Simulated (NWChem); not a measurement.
System: C2H6Al2Cl4O2; SMILES of its parts C[O][Al]([Cl])[Cl].C[O][Al]([Cl])[Cl]

Input file for NWChem:

```
start job
memory heap 200 mb stack 900 mb global 1100 mb
geometry units angstroms noautoz
  Al     0.000000     0.000000     1.391461
  Al     0.000000     0.000000    -1.394678
  O      1.199069    -0.007794    -0.001618
  C      2.582591     0.330235    -0.001849
  H      2.813006     0.926618     0.892482
  H      3.189914    -0.586094    -0.005324
  H      2.811286     0.932359    -0.892783
  Cl     0.175180     1.790009     2.479450
  Cl    -0.175180    -1.790009     2.479450
  O     -1.199069     0.007794    -0.001618
  C     -2.582591    -0.330235    -0.001849
  H     -2.811286    -0.932359    -0.892783
  H     -2.813006    -0.926618     0.892482
  H     -3.189914     0.586094    -0.005324
  Cl     0.176994     1.789842    -2.482758
  Cl    -0.176994    -1.789842    -2.482758
end
basis spherical
  * library 6-31g*
end
dft
  xc xtpss03 ctpss03
  iterations 150
  semidirect filesize 400000000
  mulliken
end
task dft energy
```

All runs use the structure optimised with PBE0/def2-SVP. Not confirmed as a minimum by frequencies.

Q: Give the results of this calculation. (TPSS/6-31G* (spherical d).) Quantities: basis functions; energy (Ha); highest occupied level (eV); orbital gap (eV).

A: The number of basis functions comes out as 176. The energy (Ha) is -2556.43. The highest occupied level (eV) is -7.63 and the orbital gap (eV) is 6.53.
